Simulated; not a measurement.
Reactions of C3H6Te, SMILES `C=C(C)[TeH]`.

Isolated molecules relaxed with PBE0-D4/def2-TZVP; ΔE leaves out vibrations. CCSD(T)/CBS adds triple-zeta CCSD(T) − MP2 to the extrapolated MP2 energy (def2 sets, frozen cores). This one scheme is used for every species. Functionals use def2-TZVPP. Elements past krypton have def2 core potentials. For As, I, In, Te outer-core shells are correlated without core-valence functions, which leaves a few kJ/mol of doubt a bond. Scalar relativity is left out up to krypton. Each species was taken in one conformer, which may not be the lowest. Close contacts that the SMILES don't draw, and that count in the energies: Cl···B 2.22 Å in `B[SiH2]CCl`.

```
                                                         reaction  PBE-D4 (kJ/mol)  r2SCAN-D4 (kJ/mol)  ωB97M-V (kJ/mol)  CCSD/CBS(def2) (kJ/mol)  CCSD(T)/CBS(def2) (kJ/mol)
                `C=C(C)[TeH]` + `COC=S` → `COC(=S)[TeH]` + `C=CC`              -14                 -12                -1                        0                          -4
    `C=C(C)[TeH]` + `[SiH3][SiH3]` → `[SiH3][SiH2][TeH]` + `C=CC`              -91                 -93               -93                      -94                         -91
                            `C=C(C)[TeH]` + HI → `C=C(C)I` + H₂Te                6                   5                 6                        7                           8
`C=C(C)[TeH]` + `[SiH3]C(Cl)Cl` → `[SiH3]C(Cl)(Cl)[TeH]` + `C=CC`               10                  13                12                       11                           8
    `C=C(C)[TeH]` + `C[BH][InH2]` → `[InH2][BH][TeH]` + `C=C(C)C`              -94                 -95               -89                      -94                         -96
      `C=C(C)[TeH]` + `B[SiH2]CCl` → `ClC[SiH2][TeH]` + `BC(=C)C`             -121                -134              -138                     -145                        -137
          `C=C(C)[TeH]` + `F[SiH2]P` → `P[TeH]` + `C=C(C)[SiH2]F`              -42                 -46               -50                      -47                         -44
        `C=C(C)[TeH]` + `OBS[SiH3]` → `OB[TeH]` + `C=C(C)S[SiH3]`               27                  27                26                       27                          28
               `C=C(C)[TeH]` + `N[AsH2]` → `N[AsH][TeH]` + `C=CC`             -103                -102               -97                      -95                         -94
           `C=C(C)[TeH]` + `O[SiH2]F` → `O[SiH](F)[TeH]` + `C=CC`              -93                 -94               -92                      -88                         -85
```

Largest T1 diagnostic: 0.017, for `COC=S`.

Wall-clock times of runs on species here (2 to 13 atoms): PBE-D4/def2-TZVPP single point (27 runs), 0.3 to 12 s each; PBE0-D4/def2-TZVPP single point (27 runs), 0.25 to 6.5 s each; B97M-V/def2-TZVPP single point (21 runs), 0.9 to 16 s each; wB97M-V/def2-TZVPP single point (27 runs), 0.95 to 23 s each; CCSD(T)/def2-TZVPP single point (27 runs), 0.75 s to 4.2 min each; PBE0-D4/def2-TZVP vibrational analysis (21 runs), 1.5 s to 4.6 min each. They ran on 2 to 4 threads of various Arm Neoverse and Intel Xeon processors (where recorded). Some hosts were shared, and the program was a development build.
